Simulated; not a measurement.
One composition, many first guesses: GeCl4. Multiplicity 1 throughout.

Method: PBE0/def2-TZVP, restricted.

```json
[
 {"": "A", "start": "square pyramidal with the centre at the apex", "first stationary point": "first-order saddle (D4h; square planar; against the end: Cl–Ge 2.17 against 2.12 Å; sorted bond angles differing by up to 71°)", "final structure": "same bonds, tetrahedral", "point group": "Td", "ΔE (kcal/mol)": "0.0"},
 {"": "B", "start": "tetrahedral", "first stationary point": "minimum", "final structure": "same bonds, tetrahedral", "point group": "Td", "ΔE (kcal/mol)": "0.0"},
 {"": "C", "start": "square planar", "first stationary point": "first-order saddle (D4h; square planar; against the end: Cl–Ge 2.17 against 2.12 Å; sorted bond angles differing by up to 71°)", "final structure": "same bonds, tetrahedral", "point group": "Td", "ΔE (kcal/mol)": "0.0"},
 {"": "D", "start": "seesaw", "first stationary point": "minimum", "final structure": "same bonds, tetrahedral", "point group": "Td", "ΔE (kcal/mol)": "0.0"},
 {"": "E", "start": "trigonal monopyramidal", "first stationary point": "minimum", "final structure": "same bonds, tetrahedral", "point group": "Td", "ΔE (kcal/mol)": "0.0"}
]
```

A symmetric start tends to keep its symmetry and may stop on a saddle point; such points were followed down their imaginary modes. ΔE is the electronic energy of the final structure above the lowest one found. Bonds are judged by distance (1.2 times the sum of covalent radii, 1.32 for bridging hydrogen, 1.5 where pieces are held stiffly; atoms across a flat four-ring of two O, N, S or halogen bridges, and doubly bridged s-block atoms, are not joined). These are local relaxations, not a global search.
